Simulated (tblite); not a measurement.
Question: What does the GFN2-xTB structure of InChI=1S/C2H13OPSi3/c1-6(3-5)7(2)4/h6-7H,4H2,1-2,5H3/t6-,7+/m1/s1 look like in three dimensions?

Answer: 
```xyz
20
C2H13OPSi3 angstrom
C      1.0491    2.4676    0.2097
Si     0.4878    0.7109    0.6725
O      1.6780   -0.3275    0.2742
Si     2.8714   -1.1036   -0.4914
Si    -1.3746    0.0344   -0.5410
C     -1.5346   -1.8726   -0.6354
P     -3.2579    0.9571    0.3061
H      1.2726    2.5372   -0.8521
H      0.2797    3.2004    0.4327
H      1.9476    2.7549    0.7493
H      0.4270    0.5772    2.1374
H      2.6659   -2.5164   -0.1807
H      2.7345   -0.8353   -1.9233
H      4.1344   -0.5894    0.0331
H     -1.4093    0.5120   -1.9442
H     -2.3846   -2.1803   -1.2401
H     -0.6395   -2.3096   -1.0688
H     -1.6622   -2.3044    0.3548
H     -3.1886    0.2954    1.5180
H     -4.1018    0.0027   -0.2235
```

Orientation and origin are arbitrary. Atoms count from 1 in this order. Si2 (oxygen-bound silicon) is distorted tetrahedral (angles from 102.4° to 117.4°). P7 (three-coordinate phosphorus) is pyramidal (angles 95.2°, 94.8° and 92.1°, sum 282.1°, 0.84 Å off the plane of its three neighbours). Si4 (oxygen-bound silicon) is distorted tetrahedral (angles from 105.1° to 112.7°). Si5 (SiH silicon) is distorted tetrahedral (angles from 101.7° to 114.8°).

Bonds between heavy atoms (Å): C1–Si2 1.901, Si2–O3 1.629, O3–Si4 1.616, Si2–Si5 2.324, Si5–C6 1.916, Si5–P7 2.262.

The geometry is computed with GFN2-xTB (gas phase).

Point group: C1 (no symmetry element, even within 0.4 Å). Its lowest GFN2-xTB frequency is 4i cm⁻¹, too small to tell a flat minimum from a shallow saddle. The numbers are those of one conformer (C1–Si2–O3–Si4 -43°, C1–Si2–Si5–C6 157°, Si2–Si5–P7–H -65° and -158°).

Wall-clock times with 20 atoms in the input: GFN2-xTB harmonic vibrations run, 2.2 s; GFN2-xTB geometry optimisation, 3.5 s. They ran on one thread of Intel Xeon at 2.5 GHz. This isn't a like-for-like benchmark. The hosts were shared with other jobs, which can slow a run.
